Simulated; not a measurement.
Reading a saddle point

A first-order saddle point of CH7AlClN, closed shell, PBE0-D4/def2-TZVP, with one imaginary mode of 1235i cm⁻¹:

| atom | x (Å) | y (Å) | z (Å) |
| --- | --- | --- | --- |
| Al1 | -0.3500 | 0.3182 | 0.3427 |
| N2 | 1.4964 | 0.1859 | 0.7062 |
| C3 | -1.0068 | -0.2200 | -1.3985 |
| Cl4 | -1.2328 | 1.8851 | 1.4547 |
| H5 | 0.6777 | -0.7697 | 1.3225 |
| H6 | -0.2672 | -1.0977 | 1.4600 |
| H7 | 2.1701 | -0.1480 | 0.0307 |
| H8 | 1.9428 | 0.8197 | 1.3552 |
| H9 | -2.0747 | -0.4527 | -1.3682 |
| H10 | -0.8709 | 0.5832 | -2.1299 |
| H11 | -0.4847 | -1.1043 | -1.7754 |

Basis: def2-TZVPP and def2-QZVPP; cores frozen in the correlated methods. Extrapolation: Hartree–Fock as exp(−7.88 √X), correlation as X^−2.97.

Q: Which contacts change along the imaginary mode, and what lies on either side? (A judgement: the text doesn't fix the answer.)

A: The calculation gives: The step is CH₅AlClN ([CH3][Al]([NH2])[Cl]) + H₂ → CH₄AlCl ([CH3][AlH][Cl]) + NH₃ (still joined by a long Al–N bond), with the molecules in contact on both sides. Shortening one way: Al1–H6, N2–H5; lengthening the same way: Al1–N2, H5–H6.
```csv
pair,one side (Å),saddle (Å),other side (Å)
Al1–H6,2.71,1.81,1.59
N2–H5,3.04,1.40,1.02
Al1–N2,1.76,1.89,2.04
H5–H6,0.75,1.01,3.08
```

Q: Which side is lower, and how far does the saddle lie above each? (To be estimated.)

A: By the calculation: The side with Al1–H6, N2–H5 short is lower by 10.87 kcal/mol; the saddle lies 33.24 kcal/mol above it and 22.37 kcal/mol above the other (CCSD(T) at an estimated basis limit (MP2 extrapolated from triple and quadruple zeta, plus CCSD(T) − MP2 in triple zeta); electronic energies).

The T1 diagnostic stays at or below 0.010.

Labels in which every atom is bracketed show which atoms are joined, not bond orders.

For scale, one of the runs: CCSD(T)/def2-TZVPP, 244 basis functions, launched by `dft run in.yaml --threads 4 --pin off --events-out ev --progress --plain --max-ram 9574MiB`. Hardware: 4 CPU threads of an Arm Neoverse V1, shared host. Wall time 100 s; peak host memory 4.6 GiB.
